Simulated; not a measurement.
Reactions of C$_{2}$H$_{9}$AsSi, SMILES `C[As](C)[SiH3]`.

Gas-phase electronic energies from the program, PBE0-D4/def2-TZVP geometries. CBS: MP2 limit from def2 TZ/QZ plus the TZ coupled-cluster correction, frozen cores. This one scheme is used for every species. Double bonds are as drawn, so ΔE can hold a change between cis and trans. Functionals use def2-TZVPP. For As outer-core shells are correlated without core-valence functions, which leaves a few kJ/mol of doubt a bond. Scalar relativity is left out up to krypton. Each species was taken in one conformer, which may not be the lowest.

```json
{"reaction": "`C[As](C)[SiH3]` + `O[Si](O)(F)Cl` → `O[Si](F)(Cl)O[SiH3]` + `C[AsH]C`", "r2SCAN-D4 (kcal/mol)": "-16.9", "PBE-D4 (kcal/mol)": "-13.0"}
{"reaction": "`C[As](C)[SiH3]` + `CB(C)S` → `CSB(C)C` + `C[AsH][SiH3]`", "r2SCAN-D4 (kcal/mol)": "5.1", "PBE-D4 (kcal/mol)": "4.9"}
{"reaction": "`C[As](C)[SiH3]` + `[CH3][Al]([F])[SH]` → `[CH3][Al]([F])[S][SiH3]` + `C[AsH]C`", "r2SCAN-D4 (kcal/mol)": "-8.0", "PBE-D4 (kcal/mol)": "-6.4"}
{"reaction": "`C[As](C)[SiH3]` + `C/C=C/S` → `[SiH3]/C=C\\S` + `C[As](C)C`", "r2SCAN-D4 (kcal/mol)": "3.4", "PBE-D4 (kcal/mol)": "4.6"}
{"reaction": "`C[As](C)[SiH3]` + `CC(N)O` → `CNC(C)O` + `C[AsH][SiH3]`", "r2SCAN-D4 (kcal/mol)": "11.3", "PBE-D4 (kcal/mol)": "11.2"}
{"reaction": "`C[As](C)[SiH3]` + `OB(O[SiH3])O[SiH3]` → `[SiH3]OB(O[SiH3])O[SiH3]` + `C[AsH]C`", "r2SCAN-D4 (kcal/mol)": "-16.8", "PBE-D4 (kcal/mol)": "-12.8"}
{"reaction": "`C[As](C)[SiH3]` + `O[SiH](O)S` → `CS[SiH](O)O` + `C[AsH][SiH3]`", "r2SCAN-D4 (kcal/mol)": "5.5", "PBE-D4 (kcal/mol)": "5.2"}
{"reaction": "`C[As](C)[SiH3]` + `C[O][Al]([OH])[F]` → `C[O][Al]([F])[O][SiH3]` + `C[AsH]C`", "r2SCAN-D4 (kcal/mol)": "-18.2", "PBE-D4 (kcal/mol)": "-13.8"}
{"reaction": "`C[As](C)[SiH3]` + `NBF` → `FBN[SiH3]` + `C[AsH]C`", "r2SCAN-D4 (kcal/mol)": "-2.4", "PBE-D4 (kcal/mol)": "0.4"}
{"reaction": "`C[As](C)[SiH3]` + `NC(N)O` → `NC(O)N[SiH3]` + `C[AsH]C`", "r2SCAN-D4 (kcal/mol)": "-3.9", "PBE-D4 (kcal/mol)": "-1.5"}
```

Give the CCSD(T)/CBS values in the same order. (Best estimate.)

Computed: -18.0, 5.8, -7.9, 2.9, 11.8, -17.9, 6.2, -18.9, -3.4, -4.3 kcal/mol.

Largest T1 diagnostic: 0.013, for `[SiH3]/C=C\S`.

Wall times of runs on species here (6 to 16 atoms): PBE-D4/def2-TZVPP single point (24 runs), 0.45 to 4.2 s each on 2 to 4 threads, plus one NVIDIA H100 GPU for 4 of the runs; r2SCAN-D4/def2-TZVPP single point (24 runs), 0.8 to 8 s each on 2 to 4 threads, plus one NVIDIA H100 GPU for 4 of the runs; PBE0-D4/def2-TZVP relaxation (24 runs), 3 to 84 s each on 2 to 4 threads, plus one NVIDIA H100 GPU for 5 of the runs; PBE0-D4/def2-TZVP vibrational analysis (17 runs), 11 s to 5.2 min each on 2 to 4 threads, plus one NVIDIA H100 GPU for one of the runs. They ran on various AMD EPYC, Arm Neoverse and Intel Xeon processors (where recorded). Some hosts and some GPUs were shared, and the program was a development build.
